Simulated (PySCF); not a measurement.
Compound: C5H3BrO2.
SMILES: `O=c1ccocc1Br`

A PySCF run (density fitting, gas phase, GFN2-xTB geometry) gave HOMO -7.21 eV, LUMO -1.22 eV, dipole 4.48 D and E = -2916.694 Eh.

Task: Which of these levels was it?
A. mPW1PW91/6-31G*
B. PBE0/def2-SVPD
C. LC-wPBE/aug-pcSseg-1
D. PBE0/pcSseg-1

Result: A. It is mPW1PW91/6-31G*. All candidates on this geometry:

```csv
level and settings,kind,basis functions,SCF cycles,E (Eh),HOMO (eV),LUMO (eV),dipole (D)
PBE0/def2-SVPD,global hybrid,211,14,-2915.6851,-7.47,-1.64,4.56
PBE0/pcSseg-1,global hybrid,175,15,-2915.9127,-7.42,-1.51,4.40
"mPW1PW91/6-31G*, grid level 3, start guess vsap",global hybrid,136,18,-2916.6944,-7.21,-1.22,4.48
"LC-wPBE/aug-pcSseg-1, grid level 4",range-separated hybrid,259,15,-2916.0318,-9.93,0.53,4.64
```

The nearest other candidate, by the summed differences of HOMO and LUMO, is PBE0/pcSseg-1: its HOMO differs by -0.21 eV and its LUMO by -0.29 eV. Cycle counts include a coarse-grid stage where the run had one. All basis functions are spherical, in the Pople sets too.

Cost: 4 timed runs behind this (inputs of 11 atoms) needed 34 s to 1.7 min of wall time each, on one thread of Arm Neoverse V1 or Intel Xeon at 2.5 GHz. For example: TDDFT mPW1PW91/6-31G*, 34 s; TDDFT PBE0/def2-SVPD, 1.7 min. Each time covers all that its run computed. The hosts were shared, so the times are rough.
